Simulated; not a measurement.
## Ligand exchange: CH2F2 + SiI4 → CHF2I + SiHI3

Species: CH2F2 (difluoromethane) `FCF`, singlet; SiI4 `I[Si](I)(I)I`, singlet; CHF2I (difluoroiodomethane) `FC(F)I`, singlet; SiHI3 `I[SiH](I)I`, singlet. The partners trade H for I: C–H and Si–I bonds give way to C–I and Si–H.

Shapes, held fixed at every level: PBE0-D4/def2-TZVP. Programs: an electronic-structure code. The zero-point and thermal change to 298 K, harmonic and unscaled (PBE0-D4/def2-TZVP), is -10.3 kJ/mol.

Q: Estimate ΔH(298 K) of this reaction.

A: The highest level, CCSD(T)/def2-TZVPP, gives ΔH(298 K) = +122.6 kJ/mol; the levels span +109.3 to +137.3. The column of differences is taken from that level and isn't an error. No measured value is set beside it here. For atoms past krypton def2 sets carry core potentials with scalar relativity. Correlated rows may include outer-core shells of I, which these sets cover unevenly. Core time is wall time times threads, on shared x86 and Arm servers, and rough.

```csv
level,kind,ΔH(298 K) (kJ/mol),less CCSD(T)/def2-TZVPP,core time (sum over the molecules)
HF/def2-TZVPP,Hartree–Fock,+123.8,+1.2,–
SPW92/def2-TZVPP,LDA,+109.3,-13.3,12 s
BHLYP-D4/def2-TZVPP,global hybrid,+137.3,+14.7,41 s
PBE0-D4/def2-TZVPP,global hybrid,+127.3,+4.7,31 s
r2SCAN0-D4/def2-TZVPP,global hybrid,+125.3,+2.7,44 s
wB97M-V/def2-TZVPP,range-separated hybrid,+122.5,-0.1,1.7 min
CCSD(T)/def2-SVP,coupled cluster or CI,+122.5,-0.1,29 s
CCSD(T)/def2-TZVPP,coupled cluster or CI,+122.6,0.0,5.5 min
```

Cost: 32 timed runs behind this (inputs of 5 atoms) needed 0.25 to 66 s of wall time each (median 3.2 s), on 2 to 4 threads of AMD EPYC 7R13 or Intel Xeon 6975P-C (where recorded), plus one NVIDIA H100 GPU for 3 of the runs. Some hosts and some GPUs were shared, so the times are rough. The program was a development build.
